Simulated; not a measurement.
The numbers below are computed, except where a source is named.
Valence configurations of the bohrium ion Bh3+ (all share [Rn]). Code: a radial shooting solver on a logarithmic mesh with Libxc functionals. Model: Dirac Kohn-Sham, PBE, spin-unpolarised, spherical densities, finite nucleus; open shells fill j = l - 1/2 first; Fermi nuclear charge, rms radius 5.97 fm (estimated from 0.836 A^(1/3) + 0.57 fm). Energies are relative to 5f14 6d4; eigenvalues in eV.

\begin{tabular}{lrrrrrr}
valence & E (eV) & e(5f5/2) & e(5f7/2) & e(6d3/2) & e(6d5/2) & e(7p1/2) \\ \hline
5f14 6d4 & 0.000 & -65.586 & -61.498 & -31.496 & - & - \\
5f14 6d3 7s1 & 1.059 & -68.064 & -63.970 & -33.125 & - & - \\
5f14 6d2 7s2 & 2.679 & -70.619 & -66.516 & -34.787 & - & - \\
5f14 6d3 7p1 & 8.362 & -69.091 & -64.994 & -33.924 & - & -25.042 \\
5f13.5 6d4 7s0.5 & 16.190 & -69.773 & -65.619 & -33.113 & - & - \\
5f14 6d2 7p2 & 17.764 & -72.642 & -68.536 & -36.341 & - & -26.419 \\
5f13 6d4 7s1 & 33.999 & -74.028 & -69.807 & -34.756 & - & - \\
5f13 6d5 & 34.384 & -71.910 & -67.694 & -33.318 & -31.012 & - \\
5f13 6d3 7s2 & 36.514 & -76.653 & -72.425 & -36.468 & - & - \\
5f13 6d4 7p1 & 41.521 & -75.040 & -70.819 & -35.557 & - & -25.575 \\
\end{tabular}

NIST lists [Rn] 5f14 6d4 as the ground configuration; this level of theory agrees among the configurations tried. The energies are those of spherical spin-averaged densities, not of single terms.

Timing: 10 timed runs behind this took 0.29 to 0.32 s of wall time each (median 0.3 s), on one thread (processor not recorded).
